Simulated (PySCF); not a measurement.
The numbers below are computed, except where a source is named.
## Si2AsH7N

The system: Si2AsH7N, a small molecule (built as: end group NH); neutral, doublet. The structure, one conformer, was relaxed in the gas phase by PBE0-D3(BJ)/def2-SVP. No frequency run checks that it is a minimum.

SMILES: [NH][As]([SiH3])[SiH3]

```xyz
11

Si    1.142    0.353   -1.565
As   -0.979   -0.280   -0.727
Si   -0.794    0.562    1.486
N    -0.550   -2.046   -0.497
H     1.133    1.830   -1.793
H     1.345   -0.359   -2.859
H     2.232    0.005   -0.606
H    -1.868   -0.096    2.291
H    -1.005    2.041    1.476
H     0.535    0.249    2.092
H    -1.108   -2.392    0.299
```
Atoms count from 1 in this order.

EPR values by unrestricted B3LYP, IGLO-III on N Si, def2-TZVP-core on As, pcH-1 on H (-core: s and p functions uncontracted, three tight s functions added).

Question: Predict g and the largest hyperfine couplings. Where does the spin sit?

Answer: g = 2.0003, 2.0094, 2.0239. The spin sits on N4 (83 %, bonded to 1 As + 1 H) by Mulliken populations.
```json
{"atom": "As2", "isotope": "75As", "isotropic (MHz)": "258.1", "dipolar, principal values (MHz)": "-50.9, -31.6, 82.4"}
{"atom": "N4", "isotope": "14N", "isotropic (MHz)": "25.1", "dipolar, principal values (MHz)": "-36.7, -35.2, 71.9"}
{"atom": "H11", "isotope": "1H", "isotropic (MHz)": "-47.7", "dipolar, principal values (MHz)": "-43.1, -8.4, 51.5"}
{"atom": "Si3", "isotope": "29Si", "isotropic (MHz)": "-65.7", "dipolar, principal values (MHz)": "-15.4, 7.4, 8.1"}
{"atom": "Si1", "isotope": "29Si", "isotropic (MHz)": "-38.6", "dipolar, principal values (MHz)": "-9.9, 4.7, 5.2"}
{"atom": "H10", "isotope": "1H", "isotropic (MHz)": "11.2", "dipolar, principal values (MHz)": "-1.9, -1.1, 3.0"}
```

Question: How do the isotropic couplings move with BHandHLYP?

Answer: As2 258.1 to 180.4 MHz, N4 25.1 to 38.0 MHz, H11 -47.7 to -61.3 MHz, Si3 -65.7 to -60.9 MHz.

Hyperfine couplings lack scalar relativity, which matters from Cu on.

The 2 runs behind this took 6 min in all, one thread each of Arm Neoverse V1 on a shared host, launched as `OMP_NUM_THREADS=1 python cluster_run.py task.json out`.
